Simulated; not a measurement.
Species: Pa31+. Configuration: [Kr] 4d10 4f14. All-electron calculation, scalar-relativistic Kohn-Sham, PBEsol, spin-polarised, spherical densities, finite nucleus; Fermi nuclear charge, rms radius 5.6995 fm. Program: a radial shooting solver on a logarithmic mesh with Libxc functionals.

Normalised radial functions P(r) = r R(r), r in bohr:

| r | 4p | 4f |
|---|---|---|
| 0.0006217 | 0.0049 | 0.0000 |
| 0.0007966 | 0.0073 | 0.0000 |
| 0.001013 | 0.0108 | 0.0000 |
| 0.001287 | 0.0158 | 0.0000 |
| 0.00165 | 0.0235 | 0.0000 |
| 0.002097 | 0.0344 | 0.0000 |
| 0.002666 | 0.0503 | 0.0000 |
| 0.003417 | 0.0741 | 0.0000 |
| 0.004343 | 0.1071 | 0.0000 |
| 0.005566 | 0.1552 | 0.0000 |
| 0.007075 | 0.2195 | 0.0001 |
| 0.008995 | 0.3049 | 0.0003 |
| 0.01153 | 0.4174 | 0.0006 |
| 0.01465 | 0.5465 | 0.0015 |
| 0.01878 | 0.6873 | 0.0035 |
| 0.02387 | 0.8012 | 0.0080 |
| 0.03035 | 0.8442 | 0.0178 |
| 0.03889 | 0.7447 | 0.0394 |
| 0.04943 | 0.4470 | 0.0819 |
| 0.06284 | -0.0578 | 0.1622 |
| 0.08053 | -0.6846 | 0.3091 |
| 0.1024 | -1.1342 | 0.5368 |
| 0.1312 | -1.0906 | 0.8685 |
| 0.1668 | -0.3831 | 1.2490 |
| 0.212 | 0.7522 | 1.5970 |
| 0.2717 | 1.7448 | 1.7847 |
| 0.3454 | 1.9851 | 1.6953 |
| 0.4391 | 1.5104 | 1.3446 |
| 0.5626 | 0.7662 | 0.8408 |
| 0.7153 | 0.2590 | 0.4014 |
| 0.9166 | 0.0496 | 0.1275 |
| 1.165 | 0.0052 | 0.0258 |

4p: eigenvalue -1869.6 eV, 2 radial nodes at r = 0.0614, 0.182 bohr, <r> = 0.346 bohr, 90 % of the charge inside 0.498 bohr. 4f: eigenvalue -1195.8 eV, 0 radial nodes, <r> = 0.345 bohr, 90 % of the charge inside 0.528 bohr.

The run behind this needed 0.19 s (wall time) on one thread (processor not recorded).
